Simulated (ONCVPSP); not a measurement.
Np: excitation energies, all-electron against ONCV

ONCVPSP 4.0.1 input, shortened (lines: element, Z, core and valence counts, functional; n l f; lmax; l rc ep ncon nbas qcut; lloc lpopt rc5 dvloc0; l nproj debl; icmod fcfact rcfact), LDA (Perdew-Wang 92), scalar-relativistic:

```
  Np 93.00   13    5  -001012      upf
    1    0    2.00
    2    0    2.00
    2    1    6.00
    3    0    2.00
    3    1    6.00
    3    2   10.00
    4    0    2.00
    4    1    6.00
    4    2   10.00
    4    3   14.00
    5    0    2.00
    5    1    6.00
    5    2   10.00
    5    3    4.00
    6    0    2.00
    6    1    6.00
    6    2    1.00
    7    0    1.50
    3
    0    2.60    0.00    5    8    4.60
    1    2.30    0.00    4    9    5.40
    2    3.90    0.00    4    8    3.20
    3    1.40    0.00    3    8   12.10
    4    5    1.05    1.00
    0    2    1.10
    1    2    1.10
    2    2    2.40
    3    2    2.30
    2    0.30    1.00
```

Energies are relative to the spin-unpolarised reference configuration 5f4 6s2 6p6 6d1 7s1.5; without spin polarisation the order of configurations can differ from experiment.

```tsv
valence configuration	charge	ΔE all-electron (eV)	error AE − PS (meV)
5f4 6s2 6p6 6d1 7s2	0	-2.864	+1.4
5f4 6s2 6p6 6d1 7s0	+2	16.728	-15
5f4 6s2 6p6 6d1 7s0 7p2	0	4.136	-4.2
```

Task: What are ΔE and the potential's error for 5f4 6s2 6p6 6d1 7s1?

Result: ΔE = 4.178 eV all-electron; the error (AE − PS) is -2.7 meV.

Note: ghosts flagged at negative energy: s at -267.4 eV, p at -97.0 eV, d at -101.4 eV; no localised positive-energy state flagged. A true bound ghost makes a file unfit for plane-wave use.

Time and hardware: the ONCVPSP run behind this took 5.3 s (wall time) on one thread (processor not recorded).
